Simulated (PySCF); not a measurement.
WCp(SiH3)(CO)3, C₈H₈O₃SiW (singlet state).
SMILES: `[O+]#[C-]->[W+]1234([SiH3])(<-[C-]#[O+])(<-[C-]#[O+])<-[cH]5[cH]->1[cH]->2[cH-]->3[cH]->45`

The closed-shell ground state was solved at several levels (PySCF, density fitting, gas phase). Isolated species at its PBE0-D3(BJ)/def2-SVP geometry, gas phase. Atoms past krypton carry effective core potentials; spin–orbit coupling is left out.

```csv
level,basis functions,HOMO (eV),LUMO (eV),gap (eV),dipole (D)
PBE0/pcSseg-1 (def2-TZVP on W),291,-6.60,-1.31,5.29,4.93
KT2/pcSseg-1 (def2-TZVP on W),291,-5.73,-2.17,3.56,4.94
```

(1) What might B3LYP/def2-SVPD (352 basis functions) give for the same quantities?

(2) Over all these levels, which gives the widest orbital gap and which the narrowest?

(3) How far do the dipole and the HOMO energy spread over the levels?

## Answers

(1) HOMO -6.46 eV, LUMO -1.60 eV, gap 4.86 eV, dipole 4.97 D.

(2) PBE0/pcSseg-1 (def2-TZVP on W) (global hybrid, 25 % exact exchange) has the widest, 5.29 eV, and KT2/pcSseg-1 (def2-TZVP on W) (GGA) the narrowest, 3.56 eV. The two share the basis. From the narrowest to the widest the HOMO moves by -0.87 eV and the LUMO by +0.86 eV.

(3) The dipole runs from 4.93 to 4.97 D (mean 4.95 D) and the HOMO from -6.60 to -5.73 eV.

Wall-clock times with 21 atoms in the input: PBE0/pcSseg-1 W:def2-TZVP NMR shielding, 45 s; KT2/pcSseg-1 W:def2-TZVP NMR shielding, 46 s; TDDFT B3LYP/def2-SVPD, 71 s. They ran on 2 threads of AMD EPYC 9R45. Each time covers all that its run computed. The hosts were shared with other jobs.
